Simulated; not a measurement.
Values are calculated unless marked as measured or tabulated.
Cf78+, configuration [Ne] 3s2 3p5 3d3 (not the ground configuration). Level of theory: Dirac Kohn-Sham, exchange-only B88, spin-unpolarised, spherical densities, finite nucleus; open shells are shared between the two j in proportion to 2j + 1; Fermi nuclear charge, rms radius 5.84 fm (estimated from 0.836 A^(1/3) + 0.57 fm) (a radial shooting solver on a logarithmic mesh with Libxc functionals).

Normalised radial functions P(r) = r R(r) (large component), r in bohr:

r          2p3/2    3s1/2    4s1/2
0.001452  0.0531   0.8745   0.5379
0.001831  0.0804   0.9787   0.6016
0.002309  0.1212   1.0791   0.6627
0.002911  0.1816   1.1665   0.7154
0.003672  0.2700   1.2277   0.7515
0.00463   0.3977   1.2448   0.7597
0.005839  0.5789   1.1948   0.7257
0.007364  0.8300   1.0515   0.6331
0.009287  1.1679   0.7887   0.4659
0.01171   1.6049   0.3887   0.2137
0.01477   2.1411  -0.1446  -0.1193
0.01863   2.7521  -0.7676  -0.5028
0.02349   3.3767  -1.3784  -0.8670
0.02963   3.9082  -1.8086  -1.0981
0.03736   4.2047  -1.8465  -1.0557
0.04712   4.1284  -1.3110  -0.6297
0.05942   3.6153  -0.1772   0.1592
0.07494   2.7438   1.3026   1.0550
0.0945    1.7410   2.6023   1.5666
0.1192    0.8827   3.1569   1.1984
0.1503    0.3377   2.7554  -0.1042
0.1895    0.0906   1.7518  -1.6607
0.239     0.0156   0.7827  -2.4416
0.3015    0.0015   0.2301  -2.0305
0.3802    0.0001   0.0406  -1.0434
0.4794    0.0000   0.0038  -0.3189
0.6046    0.0000   0.0002  -0.0529
0.7625    0.0000   0.0000  -0.0042

2p3/2: eigenvalue -26384 eV, 0 radial nodes, <r> = 0.0516 bohr, 90 % of the charge inside 0.0838 bohr. 3s1/2: eigenvalue -12566.7 eV, 2 radial nodes at r = 0.0139, 0.0612 bohr, <r> = 0.127 bohr, 90 % of the charge inside 0.188 bohr. 4s1/2 (empty): eigenvalue -6526.5 eV, 3 radial nodes at r = 0.0137, 0.0570, 0.148 bohr, <r> = 0.244 bohr, 90 % of the charge inside 0.346 bohr.

Cost: the calculation behind this took 0.11 s on one thread (processor not recorded).
